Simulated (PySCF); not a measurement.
Screening by computed properties: pick the candidate that meets the target.

Each SMILES stands for a single optimised conformer of the isolated species, non-relativistic unless stated. Electronic properties by PySCF.

The conformers computed, where there is a choice (atom-mapped SMILES and torsion angles):
- `[CH3:1][CH:2]([CH3:3])[CH2:4][C:5]#[O+:6]`: C1–C2–C4–C5 -70°
- `[CH3:1][O:2][c:3]1[cH:4][c:5](=[O:6])[c:7]1=[O:8]`: C1–O2–C3–C4 0°
- `[CH:1]#[C:2][CH2:3][C:4](=[O:5])[O:6][CH:7]=[O:8]`: C2–C3–C4–O5 -107°, C3–C4–O6–C7 -169°, C4–O6–C7–O8 5°
- `[O:1]=[CH:2][C@@H:3]1[CH:4]=[CH:5][O:6][C:7]1=[O:8]`: O1–C2–C3–C4 -5°
- `[CH3:1][CH2:2][CH2:3][CH2:4][C:5]#[O+:6]`: C1–C2–C3–C4 -61°, C2–C3–C4–C5 -79°
- `[CH3:1][NH:2][Si@H:3]([CH3:4])[F:5]`: C1–N2–Si3–C4 -58°

Question: Wanted: HOMO energy below -14.3 eV (PBE0/def2-SVPD) and lowest singlet excitation above 4.5 eV (TDDFT PBE0/def2-SVPD), at GFN2-xTB geometries. Which candidate meets both?
A. `C(=O)[C@H]1C(OC=C1)=O`
B. `COc1cc(=O)c1=O`
C. `CCCCC#[O+]`
D. `N([Si@H](C)F)C`
E. `CC(C)CC#[O+]`
F. `O=COC(CC#C)=O`

Answer: E. Computed values:
```csv
species,HOMO energy,lowest singlet excitation
CC(C)CC#[O+],-14.58 eV,5.78 eV
CCCCC#[O+],-14.04 eV,5.31 eV
O=COC(CC#C)=O,-8.05 eV,4.74 eV
C(=O)[C@H]1C(OC=C1)=O,-7.71 eV,4.32 eV
COc1cc(=O)c1=O,-7.19 eV,3.32 eV
N([Si@H](C)F)C,-6.94 eV,6.02 eV
```

Question: Wanted: smallest rotational constant above 2.3 GHz (GFN2-xTB) and electronic spatial extent ⟨r²⟩ about the centre of nuclear charge below 740 bohr² (PBE0/def2-SVPD), at GFN2-xTB geometries. Which candidate meets both?
A. `CN[Si@H](C)F`
B. `c1(OC)c(c(c1)=O)=O`
C. `[C@@H]1(C(OC=C1)=O)C=O`
D. `F[C@@H]1C[C@@H]1Cl`
E. `CC(C)CC#[O+]`

Answer: D. Computed values:
```
               species  smallest rotational constant  electronic spatial extent ⟨r²⟩ about the centre of nuclear charge
    c1(OC)c(c(c1)=O)=O                     1.119 GHz                                                          983 bohr²
[C@@H]1(C(OC=C1)=O)C=O                     1.455 GHz                                                          807 bohr²
          CC(C)CC#[O+]                     1.778 GHz                                                          681 bohr²
          CN[Si@H](C)F                     2.084 GHz                                                          628 bohr²
    F[C@@H]1C[C@@H]1Cl                     2.429 GHz                                                          501 bohr²
```

Question: Wanted: static isotropic polarisability above 67 au (PBE0/def2-SVPD) and dipole moment above 3 D (PBE0/def2-SVPD), at GFN2-xTB geometries. Which candidate meets both?
A. `C#CCC(=O)OC=O`
B. `COc1cc(=O)c1=O`
C. `O=C[C@@H]1C=COC1=O`
D. `F[C@@H]1C[C@@H]1Cl`

Answer: B. Computed values:
```
           species  static isotropic polarisability  dipole moment
F[C@@H]1C[C@@H]1Cl                          48.7 au         2.87 D
O=C[C@@H]1C=COC1=O                          62.8 au         3.13 D
     C#CCC(=O)OC=O                          65.7 au         3.89 D
    COc1cc(=O)c1=O                          69.0 au         7.01 D
```

Question: Wanted: lowest triplet excitation (Tamm–Dancoff) between 5.4 eV and 5.7 eV (TDA PBE0/def2-SVPD) and HOMO–LUMO gap above 6.3 eV (PBE0/def2-SVPD), at GFN2-xTB geometries. Which candidate meets both?
A. `COc1cc(=O)c1=O`
B. `F[C@@H]1C[C@@H]1Cl`
C. `O=C[C@@H]1C=COC1=O`
D. `CC(C)CC#[O+]`
E. `C#CCC(=O)OC=O`
F. `CN[Si@H](C)F`
G. `CCCCC#[O+]`

Answer: D. Computed values:
| species | lowest triplet excitation (Tamm–Dancoff) | HOMO–LUMO gap |
| --- | --- | --- |
| COc1cc(=O)c1=O | 2.86 eV | 5.10 eV |
| O=C[C@@H]1C=COC1=O | 3.68 eV | 6.20 eV |
| C#CCC(=O)OC=O | 4.24 eV | 6.56 eV |
| CCCCC#[O+] | 5.21 eV | 6.39 eV |
| CC(C)CC#[O+] | 5.55 eV | 7.02 eV |
| CN[Si@H](C)F | 5.77 eV | 7.40 eV |
| F[C@@H]1C[C@@H]1Cl | 5.98 eV | 8.24 eV |

Time and hardware: 7 timed runs behind this (TDDFT PBE0/def2-SVPD; inputs of 9 to 15 atoms) took 9.8 to 67 s of wall time each (median 34 s), on one thread of various AMD EPYC, Arm Neoverse and Intel Xeon processors. The hosts were shared with other jobs, which can slow a run.
